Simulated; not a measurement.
Species: H₄Ge, SMILES `[GeH4]` (charge 0, multiplicity 1).

**Question.** Give a relaxed geometry from PBE-D3(BJ)/def2-TZVP.

**Answer.** The relaxation ends at a tetrahedral minimum, germane's only conformer (Ge first, hydrogens last).
Cartesian coordinates (Å) in one orientation:
```xyz
5

Ge     0.000     0.000     0.000
H     -0.268    -0.747     1.324
H     -0.205     1.515     0.213
H      1.451    -0.264    -0.455
H     -0.979    -0.504    -1.082
```
